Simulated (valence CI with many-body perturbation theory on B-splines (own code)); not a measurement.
# Ts110+: E2, M1, M2 decay

Level of theory: valence CI with perturbative core correlation (CI+MBPT): five valence electrons over a frozen Dirac-Fock core [He], radial functions for each j: 11 s, 11 p, 10 d, 8 f, 5 g, 2 h, with the one-electron correlation potential Σ1 (screened to all orders), the two-electron term Σ2, the three-electron term Σ3, Breit, model QED; selected single and double excitations, second order for the rest, scaled by the run's own slope (own B-spline code, finite nucleus).

No measured spectrum was set against this ion. As an estimate, large intervals hold to a few tenths of a per cent, small ones and those within an open d or f shell to about a per cent. Among the levels kept, up to 5200 cm⁻¹ of a level comes from second order outside the variational space, and about a tenth of that is noise between levels of different J, which matters for small intervals. The start configuration was taken from a lighter ion of the sequence.

Lines 1 to 50 of 107 in falling wavelength, among levels below 3016.8 Ry, chosen from the decays that carry over 1 % of a level's rate. Wavelengths and rates use the calculated energies. Electric multipoles are in the length gauge with retardation, E1 and E2 with the static RPA response of the core. M1 uses the relativistic operator with retardation. Weak lines are less certain than strong ones. Lines between different terms over intervals too small for the method are left out, as are lines whose strength nearly cancels. The highest levels of a list are the least certain.

Levels are named by their leading jj configuration (3d3/2^4 stands for four electrons in 3d with j = 3/2), which in mixed levels can hold well under half, so a name can repeat and another be missing. Letters in brackets count levels of one name in rising energy.

```tsv
λ vac (Å)	Upper	Lower	Type	A (s⁻¹)	Branch %
2.322	(2s 2p1/2^2 2p3/2 3d5/2) J=9/2	(2s 2p1/2^2 2p3/2 3s) J=5/2	E2	2.82e+11	4.2
2.316	(2s^2 2p1/2 2p3/2 3d5/2) J=9/2	(2s^2 2p1/2 2p3/2 3s) J=5/2	E2	2.85e+11	3.3
2.098	(2s^2 2p1/2^2 6h11/2) J=11/2	(2s^2 2p1/2^2 4f7/2) J=7/2	E2	5.50e+12	2.2
2.051	(2s^2 2p1/2^2 6h9/2) J=9/2	(2s^2 2p1/2^2 4f5/2) J=5/2	E2	5.33e+12	2.0
1.408	(2s^2 2p1/2^2 4p3/2) J=3/2	(2s^2 2p1/2^2 3p3/2) J=3/2	E2	2.72e+12	1.1
1.010	(2s^2 2p1/2^2 5g9/2) J=9/2	(2s^2 2p1/2^2 3d5/2) J=5/2	E2	2.03e+13	3.0
0.9521	(2s^2 2p1/2^2 5g7/2) J=7/2	(2s^2 2p1/2^2 3d3/2) J=3/2	E2	1.93e+13	2.8
0.9338	(2s^2 2p1/2^2 4d3/2) J=3/2	(2s^2 2p1/2^2 3s) J=1/2	E2	1.49e+13	1.2
0.9206	(2s^2 2p1/2^2 4f5/2) J=5/2	(2s^2 2p1/2^2 3p1/2) J=1/2	E2	3.11e+13	1.3
0.8653	(2s^2 2p1/2^2 6g9/2) J=9/2	(2s^2 2p1/2^2 3d5/2) J=5/2	E2	1.49e+13	3.8
0.8621	(2s^2 2p1/2 2p3/2^2) J=3/2	(2s^2 2p1/2^2 2p3/2) J=3/2	M1	2.13e+13	98.5
0.8621	(2s^2 2p1/2 2p3/2^2) J=3/2	(2s^2 2p1/2^2 2p3/2) J=3/2	E2	3.32e+11	1.5
0.8616	(2s^2 2p1/2 2p3/2^2) J=5/2	(2s^2 2p1/2^2 2p3/2) J=3/2	M1	3.52e+12	75.5
0.8616	(2s^2 2p1/2 2p3/2^2) J=5/2	(2s^2 2p1/2^2 2p3/2) J=3/2	E2	1.14e+12	24.5
0.8592	(2s^2 2p1/2 2p3/2 3p1/2) J=1/2	(2s^2 2p1/2^2 3p1/2) J=1/2	M1	1.43e+13	33.1
0.8591	(2s^2 2p1/2 2p3/2 3p1/2) J=3/2 [a]	(2s^2 2p1/2^2 3p1/2) J=1/2	M1	9.36e+12	22.9
0.8591	(2s^2 2p1/2 2p3/2 3p1/2) J=5/2	(2s^2 2p1/2^2 3p1/2) J=1/2	E2	7.05e+11	1.9
0.8591	(2s^2 2p1/2 2p3/2 3p3/2) J=5/2 [a]	(2s^2 2p1/2^2 3p3/2) J=3/2	M1	1.31e+13	4.3
0.8589	(2s^2 2p1/2 2p3/2 3p3/2) J=1/2 [a]	(2s^2 2p1/2^2 3p3/2) J=3/2	M1	9.58e+12	3.1
0.8589	(2s^2 2p1/2 2p3/2 3p3/2) J=3/2 [a]	(2s^2 2p1/2^2 3p3/2) J=3/2	M1	4.59e+12	1.5
0.8583	(2s^2 2p1/2 2p3/2 3d5/2) J=7/2 [a]	(2s^2 2p1/2^2 3d5/2) J=5/2	M1	1.25e+13	25.3
0.8580	(2s^2 2p1/2 2p3/2 3d5/2) J=9/2	(2s^2 2p1/2^2 3d5/2) J=5/2	E2	7.16e+11	8.2
0.8555	(2s^2 2p1/2 2p3/2 3p3/2) J=3/2 [b]	(2s^2 2p1/2^2 3p3/2) J=3/2	M1	9.84e+12	3.2
0.8551	(2s^2 2p3/2^3) J=3/2	(2s^2 2p1/2 2p3/2^2) J=1/2	M1	5.38e+12	7.0
0.8541	(2s^2 2p1/2 2p3/2^2) J=1/2	(2s^2 2p1/2^2 2p3/2) J=3/2	M1	1.09e+13	92.7
0.8541	(2s^2 2p1/2 2p3/2^2) J=1/2	(2s^2 2p1/2^2 2p3/2) J=3/2	E2	8.51e+11	7.3
0.8522	(2s^2 2p1/2 2p3/2 3p3/2) J=1/2 [b]	(2s^2 2p1/2^2 3p3/2) J=3/2	M1	4.76e+12	1.4
0.8508	(2s^2 2p1/2 2p3/2 3p1/2) J=3/2 [b]	(2s^2 2p1/2^2 3p1/2) J=1/2	M1	4.86e+12	3.6
0.8477	(2s^2 2p3/2^3) J=3/2	(2s^2 2p1/2 2p3/2^2) J=5/2	M1	5.53e+12	7.2
0.8477	(2s^2 2p3/2^3) J=3/2	(2s^2 2p1/2 2p3/2^2) J=5/2	E2	1.83e+12	2.4
0.8473	(2s^2 2p3/2^3) J=3/2	(2s^2 2p1/2 2p3/2^2) J=3/2	M1	2.19e+13	28.3
0.8317	(2s 2p1/2^2 2p3/2 3d5/2) J=9/2	(2s^2 2p1/2^2 3d5/2) J=5/2	M2	1.94e+11	2.9
0.8213	(2s^2 2p1/2^2 6g7/2) J=7/2	(2s^2 2p1/2^2 3d3/2) J=3/2	E2	1.44e+13	3.5
0.7161	(2s^2 2p1/2^2 5d3/2) J=3/2	(2s^2 2p1/2^2 3s) J=1/2	E2	8.17e+12	1.0
0.6098	(2s^2 2p1/2 2p3/2 3p1/2) J=1/2	(2s^2 2p1/2 2p3/2^2) J=1/2	M1	2.73e+12	6.3
0.6098	(2s^2 2p1/2 2p3/2 3p1/2) J=3/2 [a]	(2s^2 2p1/2 2p3/2^2) J=1/2	E2	2.53e+12	6.2
0.6098	(2s^2 2p1/2 2p3/2 3p1/2) J=3/2 [a]	(2s^2 2p1/2 2p3/2^2) J=1/2	M1	1.63e+12	4.0
0.6098	(2s^2 2p1/2 2p3/2 3p1/2) J=5/2	(2s^2 2p1/2 2p3/2^2) J=1/2	E2	6.26e+12	17.3
0.6073	(2s^2 2p1/2^2 3p1/2) J=1/2	(2s^2 2p1/2^2 2p3/2) J=3/2	E2	3.21e+13	79.7
0.6073	(2s^2 2p1/2^2 3p1/2) J=1/2	(2s^2 2p1/2^2 2p3/2) J=3/2	M1	8.17e+12	20.3
0.6061	(2s^2 2p1/2 2p3/2 3p1/2) J=1/2	(2s^2 2p1/2 2p3/2^2) J=5/2	E2	6.48e+12	15.0
0.6060	(2s^2 2p1/2 2p3/2 3p1/2) J=3/2 [a]	(2s^2 2p1/2 2p3/2^2) J=5/2	M1	5.46e+12	13.4
0.6060	(2s^2 2p1/2 2p3/2 3p1/2) J=3/2 [a]	(2s^2 2p1/2 2p3/2^2) J=5/2	E2	8.88e+11	2.2
0.6060	(2s^2 2p1/2 2p3/2 3p1/2) J=5/2	(2s^2 2p1/2 2p3/2^2) J=5/2	E2	1.80e+13	49.9
0.6060	(2s^2 2p1/2 2p3/2 3p1/2) J=5/2	(2s^2 2p1/2 2p3/2^2) J=5/2	M1	3.88e+12	10.7
0.6058	(2s^2 2p1/2 2p3/2 3p1/2) J=1/2	(2s^2 2p1/2 2p3/2^2) J=3/2	E2	9.73e+12	22.5
0.6058	(2s^2 2p1/2 2p3/2 3p1/2) J=1/2	(2s^2 2p1/2 2p3/2^2) J=3/2	M1	6.95e+12	16.1
0.6058	(2s^2 2p1/2 2p3/2 3p1/2) J=3/2 [a]	(2s^2 2p1/2 2p3/2^2) J=3/2	E2	1.79e+13	43.9
0.6058	(2s^2 2p1/2 2p3/2 3p1/2) J=5/2	(2s^2 2p1/2 2p3/2^2) J=3/2	E2	4.51e+12	12.5
0.6056	(2s^2 2p1/2 2p3/2 3p1/2) J=3/2 [b]	(2s^2 2p1/2 2p3/2^2) J=1/2	E2	3.69e+12	2.7
```

Time and hardware: the run behind this took 62 s (wall time) on one thread of Intel Xeon Platinum 8488C (Sapphire Rapids). The host was shared with other jobs.
